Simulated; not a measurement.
Reactions of B$_{2}$F$_{2}$H$_{2}$, SMILES `FBBF`.

Gas-phase electronic energies from the program, PBE0-D4/def2-TZVP geometries. CCSD(T)/CBS is the MP2 limit (def2-TZVPP, def2-QZVPP) plus CCSD(T) − MP2 in def2-TZVPP, frozen cores. This one scheme is used for every species, atoms too. DFT in def2-TZVPP. No spin–orbit coupling; open shells (•) take unrestricted orbitals. Spin–orbit coupling would lower the free atoms: a little for B, F. Elements past krypton have def2 core potentials. Bonds to Ge, Sn are less sure, by a few kJ/mol each and by 10 to 20 or more in all where they break to atoms, as the def2 sets lack core-valence functions. Scalar relativity is left out up to krypton. Each species was taken in one conformer, which may not be the lowest.

```tsv
reaction	CCSD(T)/def2-SVP (eV)	revPBE-D4 (eV)	CCSD/CBS(def2) (eV)	CCSD(T)/CBS(def2) (eV)
`FBBF` + `[OH][GeH3]` → `FB[O][GeH3]` + `BF`	-2.24	-1.90	-2.04	-2.04
`FBBF` + `O[SiH2]O` → `O[SiH2]OBF` + `BF`	-2.12	-1.79	-1.93	-1.92
`FBBF` + NH₃ → `NBBF` + H–F	-0.07	-0.14	-0.09	-0.12
`FBBF` + NH₃ → `NBF` + `BF`	-1.96	-1.71	-1.78	-1.78
`FBBF` + HCl → `FBBCl` + H–F	0.50	0.30	0.36	0.34
`FBBF` → 2 B• + 2 F• + 2 H•	23.57	24.40	24.11	24.42
`FBBF` + `BO` → `BOBF` + `BF`	-1.77	-1.50	-1.70	-1.68
`FBBF` + `N[CH2][SnH3]` → `FBN[CH2][SnH3]` + `BF`	-2.05	-1.83	-1.88	-1.90
`FBBF` + `CNC` → `CN(C)BF` + `BF`	-2.09	-1.86	-1.93	-1.96
`FBBF` + H₂ → `BF` + `BF`	-0.67	-0.44	-0.62	-0.59
```

Largest T1 diagnostic: 0.015, for `NBBF`.

Wall-clock times of runs on species here (2 to 12 atoms): CCSD(T)/def2-SVP single point (19 runs), 0.1 to 14 s each; PBE-D4/def2-TZVPP single point (19 runs), 0.1 to 5.5 s each; PBE0-D4/def2-TZVP relaxation (19 runs), 0.15 to 98 s each; PBE0-D4/def2-TZVP vibrational analysis (19 runs), 0.15 s to 3.5 min each. They ran on 2 to 4 threads of various AMD EPYC, Arm Neoverse and Intel Xeon processors (where recorded). Some hosts were shared with other jobs. The program was a development build.
